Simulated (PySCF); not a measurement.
C3H2BrNO.
SMILES: `BrC1=CC=NO1`

The closed-shell ground state was solved at several levels (PySCF, density fitting, gas phase). Geometry: GFN2-xTB; no solvent, vibrations or thermal averaging. The calculation is non-relativistic and has no spin–orbit coupling, an omission that weighs most on bromine.

| level | basis functions | HOMO (eV) | LUMO (eV) | gap (eV) | dipole (D) |
| --- | --- | --- | --- | --- | --- |
| wB97X-D/def2-SVPD | 160 | -9.48 | 0.86 | 10.34 | 2.80 |
| PBE0/pcSseg-1 | 136 | -7.66 | -0.82 | 6.84 | 2.78 |

(1) Estimate the row for B3LYP/pcJ-1 (pcSseg-1 on Br), a basis of 196 functions; the other rows only guide the guess.

(2) Over all these levels, which gives the widest orbital gap and which the narrowest?

(3) How far do the dipole and the HOMO energy spread over the levels?

Answers

(1) HOMO -7.39 eV, LUMO -1.00 eV, gap 6.39 eV, dipole 2.79 D.

(2) wB97X-D/def2-SVPD (range-separated hybrid) has the widest, 10.34 eV, and B3LYP/pcJ-1 (pcSseg-1 on Br) (global hybrid, 20 % exact exchange) the narrowest, 6.39 eV. Functional and basis both differ between the two, so the spread mixes both effects.

(3) The dipole runs from 2.78 to 2.80 D (mean 2.79 D) and the HOMO from -9.48 to -7.39 eV.

Cost: 3 timed runs behind this (inputs of 8 atoms) took 12 to 40 s of wall time each, on one thread (processor not recorded). For example: PBE0/pcSseg-1 NMR shielding, 12 s; TDDFT wB97X-D/def2-SVPD, 23 s. The times give a sense of scale, and aren't a controlled comparison.
